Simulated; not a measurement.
The lutetium ion Lu12+, 59 electrons, occupied as [Kr] 4d10 4f9 5s2 5p2 (not the ground configuration). All-electron calculation, scalar-relativistic Kohn-Sham, PBEsol, spin-polarised, spherical densities, finite nucleus; open shells are filled with parallel spins first (spin-orbit coupling, left out, can overturn this in heavy ions); Fermi nuclear charge, rms radius 5.37 fm. Program: a radial shooting solver on a logarithmic mesh with Libxc functionals.

Normalised radial functions P(r) = r R(r), r in bohr:

| r | 5p up |
|---|---|
| 0.001384 | 0.0032 |
| 0.001816 | 0.0051 |
| 0.002384 | 0.0080 |
| 0.003104 | 0.0125 |
| 0.004074 | 0.0196 |
| 0.005348 | 0.0305 |
| 0.006963 | 0.0465 |
| 0.00914 | 0.0706 |
| 0.012 | 0.1048 |
| 0.01562 | 0.1491 |
| 0.0205 | 0.2050 |
| 0.02691 | 0.2641 |
| 0.03505 | 0.3076 |
| 0.046 | 0.3086 |
| 0.06038 | 0.2276 |
| 0.07862 | 0.0486 |
| 0.1032 | -0.2083 |
| 0.1355 | -0.4185 |
| 0.1764 | -0.4059 |
| 0.2315 | -0.0721 |
| 0.3039 | 0.4232 |
| 0.3989 | 0.6587 |
| 0.5194 | 0.3291 |
| 0.6817 | -0.4300 |
| 0.8948 | -1.0560 |
| 1.165 | -1.1067 |
| 1.529 | -0.6765 |
| 2.007 | -0.2365 |
| 2.614 | -0.0450 |
| 3.431 | -0.0036 |

5p up: eigenvalue -233.08 eV, 3 radial nodes at r = 0.0831, 0.241, 0.589 bohr, <r> = 1.10 bohr, 90 % of the charge inside 1.54 bohr.

Cost: the calculation behind this took 0.32 s of wall time on one thread (processor not recorded).
